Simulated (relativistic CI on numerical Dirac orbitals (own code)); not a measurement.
## Fm⁴⁺: M4,5 absorption edge

Computed with this model: Dirac-Coulomb-Breit CI, separate exchange-only KLI orbitals for each configuration, model QED (radiative potential, 1s self-energy scaled to tabulated hydrogen-like ionisation energies), valence Slater integrals scaled by 0.9, multiplet model of core-to-valence dipole absorption; configurations [Rn] 5f10 → [Ar] 3d9 4s2 4p6 4d10 4f14 5s2 5p6 5d10 5f11 6s2 6p6; 80 K; Lorentzian 1.8 eV and Gaussian 0.5 eV FWHM. Energies are those of the free ion, without screening or charge transfer. The branching ratio is the share of the lower-energy edge in the whole absorption, uncertain by about 0.02 where the edges overlap. S is read from ⟨S²⟩ = S(S + 1).

Computed curve for free ion, scaled to 100 at the maximum (points under 2 are left out and the grid is thinned):

(Energy (eV), Intensity): (4486.25, 2.0), (4486.75, 2.3), (4487.25, 2.6), (4487.75, 3.0), (4488.50, 3.8), (4489.00, 4.6), (4489.50, 5.6), (4490.00, 7.0), (4490.50, 9.0), (4491.00, 12.1), (4491.50, 17.2), (4492.00, 25.8), (4492.75, 45.6), (4493.25, 62.8), (4493.75, 80.6), (4494.25, 88.3), (4494.75, 90.7), (4495.25, 98.6), (4495.75, 95.8), (4496.25, 75.1), (4497.00, 44.1), (4497.50, 29.0), (4498.00, 19.5), (4498.50, 13.8), (4499.00, 10.3), (4499.50, 7.9), (4500.00, 6.2), (4500.50, 5.0), (4501.25, 3.8), (4501.75, 3.2), (4502.25, 2.8), (4502.75, 2.4), (4503.25, 2.1), (4752.50, 2.1), (4753.00, 3.5), (4753.50, 5.7), (4754.25, 6.7), (4754.75, 4.8), (4755.25, 3.3), (4755.75, 2.3)

The ground state has S = 1.79, and the centroid lies at 4506.39 eV.
